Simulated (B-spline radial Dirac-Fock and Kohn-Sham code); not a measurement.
These are calculated numbers from a B-spline atomic structure program; the model is a relativistic independent-particle model: LDA orbitals of the hole state, radiative multipoles to third order, Auger rates from the Coulomb interaction with a continuum orbital, Dirac-Fock energies. Free neutral atoms.

Question: Order these holes by natural width, smallest first.
A. Ac K (1s)
B. Tb L2 (2p1/2)
C. W L2 (2p1/2)
D. Mo L3 (2p3/2)
E. Ts M5 (3d5/2)

Answer: D (1.70 eV), B (3.97 eV), C (4.87 eV), E (7.08 eV), A (81.4 eV).
